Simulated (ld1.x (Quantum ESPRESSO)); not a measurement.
## Which change was made? (Cm, PAW)

ld1.x (Quantum ESPRESSO) 7.5 input, shortened:

```
&input
   title='Cm', zed=96., rel=1, dft='PBESOL', iswitch=3,
   config='[Rn] 5f7 6d1 7s2 7p0'
 /
 &inputp
   pseudotype=3, lpaw=.true., tm=.true., lloc=-1, rcloc=3.15,
   nlcc=.true.,
   which_augfun='BESSEL', rmatch_augfun=0.75
 /
8
6S  1  0   2.00   0.00  1.70  2.00  0.0
7S  2  0   2.00   0.00  1.70  2.00  0.0
6P  2  1   6.00   0.00  2.40  2.85  0.0
7P  3  1   0.00   0.00  2.40  2.85  0.0
6D  3  2   1.00   0.00  3.00  4.10  0.0
6D  3  2   0.00   4.40  3.00  4.10  0.0
5F  4  3   7.00   0.00  0.90  1.25  0.0
5F  4  3   0.00  -0.05  0.90  1.25  0.0
 &test
   configts(1)='5f7 6s2 6p6 6d1 7s2 7p0'
 /
```

Cutoffs, loose and tight: the cutoffs (Ry, on a coarse ladder) from which the occupation-weighted sum of valence levels, in a spherical-Bessel basis at the reference potential, stays within 10 and 1 mRy of its value at 400 Ry. They do not see the model core or the augmentation charge, which bear on the density cutoff. Test errors are all-electron minus pseudo excitation energies from the reference, over the configurations 5f7 6s2 6p6 6d1 7s1 7p0; 5f7 6s2 6p6 6d1 7s0 7p0; 5f7 6s2 6p6 6d0 7s0 7p0; 5f8 6s2 6p6 6d1 7s0 7p0; 5f8 6s2 6p6 6d0 7s1 7p0; 5f7 6s1 6p6 6d1 7s2 7p0; 5f7 6s2 6p5 6d1 7s2 7p0; variants that change the core or the reference have their own tests.

The base gives: outcome: generated; cutoff, loose: 120 Ry; cutoff, tight: 200 Ry; bound ghosts: none; largest test error (meV): test run stopped at test 1 of 7 (negative rho).

Q: After one change the result is: outcome: generated, overlap not positive; bound ghosts: not determined (overlap not positive); largest test error (meV): test run stopped at test 1 of 7 (negative rho). Which change was it?
A. local potential all-electron potential smoothed inside 2.18 bohr (lloc = -1)
B. local potential all-electron potential smoothed inside 2.58 bohr (lloc = -1)
C. local potential all-electron potential smoothed inside 3.84 bohr (lloc = -1)

A: B. The others give: local potential all-electron potential smoothed inside 3.84 bohr (lloc = -1) → outcome: failed: compute_chi: n is too large | local potential all-electron potential smoothed inside 2.18 bohr (lloc = -1) → outcome: failed: new_paw_hamiltonian: negative rho. A file whose overlap is not positive is unfit for use, and its test errors describe a broken file.

Cost: 4 timed runs behind this (2 unconverged or failed) lasted 0.15 to 1.9 s of wall time each, on one thread (processor not recorded).
